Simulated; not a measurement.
Q: These are the eigenvalues of the occupied orbitals of an atom or ion with whole-number occupations (hartree). All-electron calculation, Dirac Kohn-Sham, LB94 model potential, spin-unpolarised, spherical densities, finite nucleus; Fermi nuclear charge, rms radius of each element as measured or else 0.836 A^(1/3) + 0.57 fm. Program: a radial shooting solver on a logarithmic mesh with Libxc functionals.

| orbital | eigenvalue |
|---|---|
| 1s1/2 | -4633.480 |
| 2s1/2 | -986.1365 |
| 2p1/2 | -958.7495 |
| 2p3/2 | -800.4322 |
| 3s1/2 | -348.2417 |
| 3p1/2 | -335.8216 |
| 3p3/2 | -297.7806 |
| 3d3/2 | -278.3845 |
| 3d5/2 | -270.6104 |
| 4s1/2 | -171.6678 |
| 4p1/2 | -166.2091 |

Which element is it, and in what charge state? The configuration may be excited. Open shells, if any, fill j = l - 1/2 first.

A: Z = 94, plutonium, charge +62: Pu62+ in [Ar] 3d10 4s2 4p2. The list shows which subshells hold electrons but not how many an open one holds; the 1s level, -4633.5 hartree, gives Z - s = 96.3 by -(Z - s)^2/2, which with screening and relativity narrows Z to a few neighbours, and the depths of the outer levels then fix element, charge and occupations together.

Run time: the run behind this took 0.09 s of wall time on one thread (processor not recorded).
